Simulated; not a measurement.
Reactions of AlH₅OSSi (`O[SiH]([AlH2])S`).

Computed with an electronic-structure code on PBE0-D4/def2-TZVP structures; ΔE is electronic, products minus reactants. CCSD(T)/CBS is the MP2 limit (def2-TZVPP, def2-QZVPP) plus CCSD(T) − MP2 in def2-TZVPP, frozen cores. This one scheme is used for every species. Functionals use def2-TZVPP. B3LYP here is the variant with VWN-RPA as its local correlation; programs differ in this. Elements past krypton have def2 core potentials. For Sb, Se outer-core shells are correlated without core-valence functions, which leaves a few kJ/mol of doubt a bond. Scalar relativity is left out up to krypton. Each species was taken in one conformer, which may not be the lowest. Close contacts that the SMILES don't draw, and that count in the energies: S···Al 2.49 Å in `O[SiH]([AlH2])S`; Al···F 2.01 Å in `CB(F)[NH][AlH2]`; S···Al 2.54 Å in `[AlH2][O]CS`.

```csv
reaction,CCSD/CBS(def2) (kJ/mol),B3LYP-D4 (kJ/mol),HF/CBS(def2) (kJ/mol),B2PLYP (kJ/mol)
`O[SiH]([AlH2])S` + `[NH2][AlH][SeH]` → `N[SiH](O)S` + `[AlH2][AlH][SeH]`,17,26,-10,24
`O[SiH]([AlH2])S` + `[SbH3]` → `O[SiH2][AlH2]` + `[SH][SbH2]`,30,36,6,35
`O[SiH]([AlH2])S` + `C=O` → `O=C[SiH](O)S` + `[AlH3]`,10,12,-11,10
`O[SiH]([AlH2])S` + `CNC` → `C[N](C)[AlH2]` + `O[SiH2]S`,-101,-97,-122,-103
`O[SiH]([AlH2])S` + `CNC(C)=S` → `CC(=S)[NH][AlH2]` + `C[SiH](O)S`,-177,-166,-195,-173
`O[SiH]([AlH2])S` + `OC(F)(F)F` → `O[SiH](F)S` + `O[C](F)(F)[AlH2]`,-165,-158,-173,-163
`O[SiH]([AlH2])S` + `CB(N)F` → `CB(F)[NH][AlH2]` + `O[SiH2]S`,-99,-85,-117,-94
`O[SiH]([AlH2])S` + `CB(F)[SiH3]` → `C[B](F)[AlH2]` + `O[SiH]([SiH3])S`,21,25,2,25
`O[SiH]([AlH2])S` + `OCS` → `[AlH2][O]CS` + `O[SiH2]S`,-167,-164,-188,-170
`O[SiH]([AlH2])S` + `FCCCl` → `O[SiH](S)CCl` + `F[CH2][AlH2]`,-2,-1,-13,0
```

Q: Give the CCSD(T)/CBS values in the same order. (Estimate.)

A: The calculation gave: 23, 36, 14, -98, -172, -160, -95, 26, -165, 2 kJ/mol.

Largest T1 diagnostic: 0.017, for `CC(=S)[NH][AlH2]`.

Wall-clock times of runs on species here (4 to 12 atoms): PBE0-D4/def2-TZVPP single point (29 runs), 0.35 to 6 s each on 2 to 4 threads; CCSD(T)/def2-QZVPP single point (5 runs), 4.9 to 17 s each on 2 threads, plus one NVIDIA H100 GPU for 2 of the runs; PBE0-D4/def2-TZVP relaxation (29 runs), 1.1 s to 2.2 min each on 2 to 4 threads; PBE0-D4/def2-TZVP vibrational analysis (25 runs), 3.5 s to 5.2 min each on 2 to 4 threads. They ran on various AMD EPYC, Arm Neoverse and Intel Xeon processors (where recorded). Some hosts and some GPUs were shared, and the program was a development build.
